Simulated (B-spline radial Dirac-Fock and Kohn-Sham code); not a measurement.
Electron momentum distribution of Rn²⁶⁺: Compton profiles

System: the Rn²⁶⁺ ion in the configuration [Kr] 4d10 4f14.

Input of the calculation (task.json; shells as n, l, electrons):

```json
{"items": [{
  "Z": 86,
  "q": 26,
  "cfg": [[1, 0, 2], [2, 0, 2], [2, 1, 6], [3, 0, 2], [3, 1, 6], [3, 2, 10], [4, 0, 2], [4, 1, 6], [4, 2, 10], [4, 3, 14]],
  "A": 222,
  "rrms": 5.6915,
  "do": ["scatter"],
  "s": [0.0, 0.05, 0.1, 0.15, 0.2, 0.25, 0.3, 0.35, 0.4, 0.45, 0.5, 0.6, 0.7, 0.8, 0.9, 1.0, 1.1, 1.2, 1.4, 1.6, 1.8, 2.0, 2.5, 3.0, 3.5, 4.0, 5.0, 6.0],
  "pz": [0, 0.1, 0.2, 0.3, 0.4, 0.5, 0.6, 0.8, 1.0, 1.2, 1.4, 1.6, 1.8, 2.0, 2.5, 3.0, 4.0, 5.0, 7.0, 10.0, 15.0, 20.0, 30.0, 40.0, 60.0, 100.0],
  "hv_scatter": [1000, 2000, 5000, 8047.8, 10000, 17479.3, 50000, 200000]
}]}
```

Run with: `python xray_run.py task.json out`

These are calculated numbers from a radial finite-basis atomic code; the model is the impulse approximation on Dirac-Fock orbitals of the configuration average with a finite nucleus. pz is in atomic units of momentum; subshell profiles are per electron, for a selection of subshells; open shells are spread over both j values by their weights.

```
 pz   J total   J 3p1/2   J 4s1/2   J 4p3/2   J 4f7/2
  0     2.950    0.0376     0.128    0.0869    0.0520
0.5     2.944    0.0376     0.125    0.0869    0.0520
0.6     2.941    0.0376     0.124    0.0869    0.0520
0.8     2.934    0.0376     0.121    0.0868    0.0520
  1     2.924    0.0376     0.117    0.0867    0.0520
1.2     2.913    0.0376     0.113    0.0864    0.0520
1.4     2.899    0.0376     0.108    0.0860    0.0520
1.6     2.883    0.0375     0.102    0.0855    0.0520
1.8     2.865    0.0375    0.0963    0.0847    0.0520
  2     2.844    0.0375    0.0902    0.0837    0.0520
2.5     2.781    0.0374    0.0744    0.0799    0.0520
  3     2.700    0.0373    0.0591    0.0743    0.0518
  4     2.489    0.0368    0.0344    0.0584    0.0508
  5     2.218    0.0358    0.0202    0.0404    0.0482
  7     1.626    0.0323    0.0133    0.0145    0.0378
 10    0.9698    0.0237    0.0110   0.00627    0.0197
 15    0.4802   0.00955   0.00243   0.00427   0.00486
 20    0.2713   0.00300   0.00130   0.00120   0.00114
 30    0.1071   0.00138  0.000653  0.000408  7.60e-05
 40   0.05083   0.00115  0.000130  0.000304  7.41e-06
 60   0.01653  0.000394  4.02e-05  7.33e-05    < 1e-6
100  0.003726  4.35e-05  1.92e-05  4.61e-06    < 1e-6
```

J(0) = 2.950. The 4f7/2 subshell gives the largest part, 14 %.

Mean momentum ⟨p⟩ by subshell (a.u.): 1s1/2 98.3, 2s1/2 35.0, 2p1/2 45.7, 2p3/2 38.2, 3s1/2 17.5, 3p1/2 20.9, 3p3/2 18.7, 3d3/2 22.4, 3d5/2 21.7, 4s1/2 9.32, 4p1/2 10.5, 4p3/2 9.61, 4d3/2 10.8, 4d5/2 10.5, 4f5/2 11.4, 4f7/2 11.3.
